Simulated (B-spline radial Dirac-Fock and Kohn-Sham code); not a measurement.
**Characteristic X-ray lines: Sg¹⁴⁺**

System: the Sg¹⁴⁺ ion in the configuration [Rn] 5f6 (tabulated as the ground configuration, which this calculation does not bear out).

The run's input, task.json:

```json
{"items": [{
  "Z": 106,
  "q": 14,
  "cfg": [[1, 0, 2], [2, 0, 2], [2, 1, 6], [3, 0, 2], [3, 1, 6], [3, 2, 10], [4, 0, 2], [4, 1, 6], [4, 2, 10], [4, 3, 14], [5, 0, 2], [5, 1, 6], [5, 2, 10], [5, 3, 6], [6, 0, 2], [6, 1, 6]],
  "A": 269,
  "rrms": 5.9666,
  "do": ["binding"]
}]}
```

Run with: `python xray_run.py task.json out`

Model: Dirac-Fock (average of configuration) total-energy differences with a finite nucleus, the Breit interaction including its frequency dependence, and self-energy and vacuum-polarisation corrections. Program: an atomic code on a B-spline grid. A line energy is the difference of two single-hole energies; the list is a selection of electric-dipole transitions between resolved j subshells. Electron correlation is not included.

```
        line  energy (eV)  wavelength (Å)
 Kβ2' (K-N3)     163043.6        0.076044
Kβ2'' (K-N2)     162511.3        0.076293
  Kβ1 (K-M3)     158367.2        0.078289
  Kβ3 (K-M2)     156475.1        0.079236
  Kα1 (K-L3)     140813.0        0.088049
  Kα2 (K-L2)     132945.5        0.093259
 Lγ4 (L1-O3)      32476.5         0.38177
 Lγ6 (L2-O4)      31593.7         0.39243
 Lγ3 (L1-N3)      31131.6         0.39826
 Lγ2 (L1-N2)      30599.3         0.40519
 Lγ1 (L2-N4)      30447.7         0.40720
 Lγ5 (L2-N1)      29340.1         0.42258
 Lβ3 (L1-M3)      26455.2         0.46866
 Lβ1 (L2-M4)      26146.2         0.47420
 Lβ4 (L1-M2)      24563.1         0.50476
 Lβ5 (L3-O5)      23749.0         0.52206
 Lβ7 (L3-O1)      23327.7         0.53149
  Lη (L2-M1)      23052.9         0.53783
 Lβ2 (L3-N5)      22671.2         0.54688
Lβ15 (L3-N4)      22580.3         0.54908
```
